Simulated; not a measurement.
Starting geometry of a relaxation: C3H9Ge (intended: SMILES C[CH][CH2][GeH3]), positions of C1 and Ge4 exchanged.

```xyz
13

C     -1.8432    -0.4133    -0.3093
C      1.0383    -0.3847     0.0525
C     -0.1774    -0.4974     0.8453
Ge     1.6279     0.9439    -0.2251
H      2.5488     0.8594    -0.7967
H      1.8414     1.4771     0.7060
H      0.9294     1.5760    -0.7900
H      1.4109    -1.2512    -0.4693
H     -0.2366    -1.4474     1.3773
H     -0.2570     0.3162     1.5671
H     -1.9627    -1.6363    -1.1603
H     -1.7920     0.7431    -1.2576
H     -3.1275    -0.2853     0.4599
```
Charge 0, spin multiplicity 2.

Problem. Describe the outcome of relaxing it with PBE0/def2-TZVP, unrestricted.

Solution. After 37 energy evaluations the energy has fallen by 1978.6 kJ/mol and it rearranges, SMILES CC[CH][GeH3]. Against the start: Newly counted as bonds: C1–C3 (2.03 → 1.52 Å), C1–H11 (1.49 → 1.09 Å), C1–H12 (1.50 → 1.09 Å), C1–H13 (1.50 → 1.09 Å). The end point (C1): minimum.

Final geometry:
```xyz
13

C     -1.8473    -0.8730    -0.1791
C      0.5934    -0.2518    -0.2436
C     -0.6772    -0.1984     0.5274
Ge     1.9743     1.0834    -0.1445
H      2.9754     0.9005    -1.2972
H      2.7512     1.0011     1.1886
H      1.3474     2.4894    -0.2231
H      0.7827    -1.1585    -0.8142
H     -0.5256    -0.6882     1.5038
H     -0.9353     0.8395     0.7678
H     -1.6238    -1.9228    -0.3864
H     -2.0628    -0.3843    -1.1320
H     -2.7520    -0.8367     0.4322
```

Another start of this set ends 89.4 kJ/mol lower at this level (C[CH2][GeH][CH3]; C1). At the end point <S²> = 0.76. Bonds are judged by distance (1.2 times the sum of covalent radii, 1.32 for bridging hydrogen, 1.5 where pieces are held stiffly; atoms across a flat four-ring of two O, N, S or halogen bridges, and doubly bridged s-block atoms, are not joined).
